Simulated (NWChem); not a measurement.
```
                  SMILES  formula  geometry optimised at
-  ---------------------  -------  ---------------------
A      [OH][Hf]([F])=[S]   HfHSOF          PBE0/def2-SVP
B  [NH]=[V]([F])([F])[F]    VNHF3          PBE0/def2-SVP
C        [NH2][GeH2][Cl]  GeNH4Cl          PBE0/def2-SVP
D           [SiH3][BiH2]   SiBiH5          PBE0/def2-SVP
```

Task: Rank by dipole moment, lowest first, as NWChem gives it at B3LYP/def2-SVP; def2 core potentials past Kr. Flexible species stand in one conformer each, which need not be the lowest.

Result: D (0.94 D), C (1.73 D), B (2.37 D), A (5.06 D)
